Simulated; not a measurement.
Reactions of C$_{3}$H$_{6}$S (`CC=CS`).

Isolated molecules relaxed with PBE0-D4/def2-TZVP; ΔE leaves out vibrations. CBS: MP2 limit from def2 TZ/QZ plus the TZ coupled-cluster correction, frozen cores. This one scheme is used for every species, atoms too. Double bonds are as drawn, so ΔE can hold a change between cis and trans. DFT in def2-TZVPP. Open shells (•) are unrestricted, without spin–orbit coupling. Spin–orbit coupling would lower the free atoms: a little for C, S. Elements past krypton have def2 core potentials. Bonds to Cd, I are less sure, by a few kJ/mol each and by 10 to 20 or more in all where they break to atoms, as the def2 sets lack core-valence functions. One conformer a species, not always the lowest.

| reaction | PBE0-D4 (eV) | MP2/CBS(def2) (eV) | B2PLYP (eV) |
| --- | --- | --- | --- |
| `C/C=C/S` + H₂ → `C=CS` + CH₄ | -0.59 | -0.55 | -0.65 |
| `C/C=C/S` + `[F][Cd][SH]` → `C[S][Cd][F]` + `C=CS` | 0.37 | 0.36 | 0.36 |
| `C/C=C/S` + `[SiH3]S` → `[SiH3]S/C=C/S` + CH₄ | 0.00 | -0.05 | 0.02 |
| `C/C=C/S` → `[CH2]` (triplet) + `C=CS` | 4.62 | 4.77 | 4.53 |
| `C/C=C/S` + HI → `C/C=C/I` + H₂S | 0.06 | -0.06 | 0.01 |
| `C/C=C/S` + H₂ → `C=CC` + H₂S | -0.58 | -0.55 | -0.66 |
| `C/C=C/S` + `FC1=CCC1` → `CC1=C(F)CC1` + `C=CS` | -0.10 | -0.09 | -0.09 |
| `C/C=C/S` → 3 C• + 6 H• + S• | 40.24 | 40.34 | 39.52 |

(1) Give the CCSD(T)/CBS values in the same order. (An estimate is asked.)

Largest T1 diagnostic: 0.016, for `[F][Cd][SH]`.

## Answers

(1) Computed: -0.60, 0.36, 0.02, 4.62, -0.03, -0.64, -0.09, 39.86 eV.

Wall times of runs on species here (2 to 13 atoms): PBE0-D4/def2-TZVPP single point (15 runs), 0.05 to 6 s each; PBE0-D4/def2-TZVP relaxation (15 runs), 0.15 s to 2.4 min each; CCSD(T)/def2-TZVPP single point (15 runs), 0.1 s to 5.1 min each; PBE0-D4/def2-TZVP vibrational analysis (14 runs), 0.15 s to 5 min each. They ran on 2 to 4 threads of various AMD EPYC, Arm Neoverse and Intel Xeon processors (where recorded). Some hosts were shared, and the program was a development build.
